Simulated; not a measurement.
Reaction (isomerisation): `C=[C]1[SiH2][GeH2]1` → `C#C[SiH2][GeH3]`

Gas-phase electronic energies from the program, PBE0-D4/def2-TZVP geometries. CCSD(T)/CBS is the MP2 limit (def2-TZVPP, def2-QZVPP) plus CCSD(T) − MP2 in def2-TZVPP, frozen cores. Functionals use def2-TZVPP. B3LYP here is the variant with VWN-RPA as its local correlation; programs differ in this. For Ge outer-core shells are correlated without core-valence functions, which leaves a few kJ/mol of doubt a bond. Scalar relativity is left out up to krypton.

```
             level  ΔE (kJ/mol)  difference from CCSD(T)/CBS
            PBE-D4        -20.4                         26.2
          B3LYP-D4        -45.4                          1.2
               PBE        -22.4                         24.2
     HF/def2-TZVPP        -81.1                        -34.5
    MP2/def2-TZVPP        -52.4                         -5.8
     HF/def2-QZVPP        -82.1                        -35.5
    MP2/def2-QZVPP        -51.0                         -4.4
SCS-MP2/def2-QZVPP        -59.5                        -12.9
     MP2/CBS(def2)        -49.4                         -2.8
    CCSD/CBS(def2)        -51.8                         -5.2
       CCSD(T)/CBS        -46.6                            0
```

Largest T1 diagnostic among the species: 0.013.

From PBE to PBE0 (25 % exact exchange), in def2-TZVPP and without D4, ΔE moves by −3.3 kJ/mol. In def2-TZVPP, CCSD(T) changes the Hartree–Fock value by +31.5 kJ/mol (the triples alone add +5.2 kJ/mol) and MP2 changes it by +28.7 kJ/mol.

CCSD(T)/CBS has its own doubt, a few kJ/mol and more with outer-core shells, so smaller differences from it don't rank the levels.

Wall times of runs on species here (10 atoms): PBE-D4/def2-TZVPP single point (2 runs), 2.4 to 3.6 s each; PBE0-D4/def2-TZVPP single point (2 runs), 3 to 4.7 s each; B3LYP-D4/def2-TZVPP single point (2 runs), 4.4 to 7 s each; MP2/def2-QZVPP single point (2 runs), 24 to 34 s each; PBE0-D4/def2-TZVP vibrational analysis, 2 min; CCSD(T)/def2-TZVPP single point (2 runs), 1.8 to 3.1 min each. They ran on 4 threads of Arm Neoverse N1 or Arm Neoverse V1 (where recorded). Some hosts were shared, so the times are rough. The program was a development build.
